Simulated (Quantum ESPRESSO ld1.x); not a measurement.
The numbers below are computed, except where a source is named.
Fm4+, configuration [Rn] 5f10.

Code: ld1.x of Quantum ESPRESSO 7.5. Model: Dirac Kohn-Sham, BLYP, spin-unpolarised, spherical densities, point nucleus; open shells are shared between the two j in proportion to 2j + 1.

Energy parts (eV):
| part | energy |
|---|---|
| total | -950260 |
| kinetic | 1232686 |
| electron-nucleus | -2512957 |
| Hartree | 345288 |
| exchange-correlation | -15276 |

Orbitals (lengths in bohr, moments of r in powers of bohr):
orbital     occ.  eigenvalue (eV)      <r>      <r^2>  small-component weight
1s1/2          2          -142627  0.01196  0.0002039                1.56e-01
2s1/2          2         -27556.6  0.04936   0.002963                3.74e-02
2p1/2          2         -26625.7  0.03948   0.002003                3.75e-02
2p3/2          4         -20768.1  0.05089   0.003160                3.05e-02
3s1/2          2         -7169.61   0.1292    0.01928                1.30e-02
3p1/2          2         -6749.80   0.1208    0.01718                1.29e-02
3p3/2          4         -5370.54   0.1412    0.02321                1.08e-02
3d3/2          4         -4735.10   0.1211    0.01722                1.07e-02
3d5/2          6         -4470.67   0.1270    0.01880                1.03e-02
4s1/2          2         -1946.30   0.2788    0.08791                4.87e-03
4p1/2          2         -1753.31   0.2759    0.08685                4.76e-03
4p3/2          4         -1378.83   0.3148     0.1126                3.95e-03
4d3/2          4         -1081.22   0.3084     0.1096                3.74e-03
4d5/2          6         -1014.89   0.3195     0.1174                3.55e-03
4f5/2          6         -622.709   0.3022     0.1062                3.21e-03
4f7/2          8         -604.284   0.3075     0.1098                3.13e-03
5s1/2          2         -483.852   0.5662     0.3587                1.69e-03
5p1/2          2         -404.501   0.5835     0.3826                1.59e-03
5p3/2          4         -307.164   0.6646     0.4959                1.28e-03
5d3/2          4         -192.648   0.7250     0.5967                1.07e-03
5d5/2          6         -178.200   0.7523     0.6424                1.00e-03
6s1/2          2         -104.641    1.224      1.671                4.30e-04
6p1/2          2         -80.1747    1.345      2.026                3.54e-04
6p3/2          4         -63.3984    1.573      2.769                2.58e-04
5f5/2    4.28571         -52.0974    1.014      1.226                5.73e-04
5f7/2    5.71429         -49.8943    1.040      1.293                5.48e-04
6d3/2          0         -36.1280    2.081      4.887                1.42e-04
6d5/2          0         -34.6946    2.164      5.280                1.31e-04
7s1/2          0         -34.5932    2.731      8.245                9.47e-05

The highest occupied level is 5f7/2 at -49.894 eV. For comparison, the ionisation energy in NIST's Atomic Spectra Database is 55 eV (theoretical). In exact Kohn-Sham theory the highest level is minus the ionisation energy, but local and semilocal functionals leave it too shallow, through self-interaction and a potential that decays too fast; potentials with the right tail come closer. Summed over all electrons, <r^2> = 44.65 bohr^2, which gives a Langevin (diamagnetic) susceptibility term of -35.4 x 10^-6 cm^3/mol.

Run on one thread of a shared host, so times are rough (Intel(R) Xeon(R) Processor @ 2.60GHz): 1.1 s of CPU time, 1.2 s wall, 48 iterations on 2153 mesh points.

Beside tabulated values, note that spin-unpolarised runs miss the spin-polarisation part of the exchange energy of open shells.
